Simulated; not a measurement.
Minus the highest occupied eigenvalue as an estimate of the ionisation energy, Br20+ to Br34+. The LB94 potential has the -1/r tail that LDA and GGA lack but no energy functional. Method: Dirac Kohn-Sham, LB94 model potential, spin-unpolarised, spherical densities, finite nucleus; open shells fill j = l - 1/2 first; Fermi nuclear charge, rms radius 4.1629 fm; computed with a radial shooting solver on a logarithmic mesh with Libxc functionals.

| species | configuration | HOMO | -e(HOMO) (eV) | <r> (bohr) | IE, NIST (eV) | kind |
|---|---|---|---|---|---|---|
| Br20+ | [Ne] 3s2 3p3 | 3p3/2 | 857.09 | 0.468 | 870 | semi-emp. |
| Br21+ | [Ne] 3s2 3p2 | 3p1/2 | 917.96 | 0.456 | 921 | semi-emp. |
| Br22+ | [Ne] 3s2 3p1 | 3p1/2 | 969.23 | 0.450 | 963 | semi-emp. |
| Br23+ | [Ne] 3s2 | 3s1/2 | 1073.2 | 0.461 | 1071 | semi-emp. |
| Br24+ | [Ne] 3s1 | 3s1/2 | 1124.1 | 0.455 | 1119.2 | semi-emp. |
| Br25+ | [Ne] | 2p3/2 | 2708.0 | 0.163 | 2731 | semi-emp. |
| Br26+ | [He] 2s2 2p5 | 2p3/2 | 2850.1 | 0.161 | 2869 | semi-emp. |
| Br27+ | [He] 2s2 2p4 | 2p3/2 | 2994.6 | 0.158 | 3021 | semi-emp. |
| Br28+ | [He] 2s2 2p3 | 2p3/2 | 3141.6 | 0.156 | 3169 | semi-emp. |
| Br29+ | [He] 2s2 2p2 | 2p1/2 | 3347.2 | 0.151 | 3361 | semi-emp. |
| Br30+ | [He] 2s2 2p1 | 2p1/2 | 3501.2 | 0.149 | 3523 | semi-emp. |
| Br31+ | [He] 2s2 | 2s1/2 | 3726.1 | 0.175 | 3735 | semi-emp. |
| Br32+ | [He] 2s1 | 2s1/2 | 3856.6 | 0.174 | 3869.0 | theory |
| Br33+ | [He] | 1s1/2 | 16263.9 | 0.0424 | 16317.0 | theory |
| Br34+ | 1s1 | 1s1/2 | 16794.5 | 0.0420 | 16937.1 | theory |

Reference values: NIST Atomic Spectra Database (exp. = measured, semi-emp. = semi-empirical, theory = theoretical value adopted there). Spin polarisation and multiplet splitting are left out.

Beside tabulated values, note that spin-unpolarised runs miss the spin-polarisation part of the exchange energy of open shells.

Run times: 15 timed runs behind this took 0.01 to 0.04 s of wall time each (median 0.03 s), on one thread (processor not recorded).
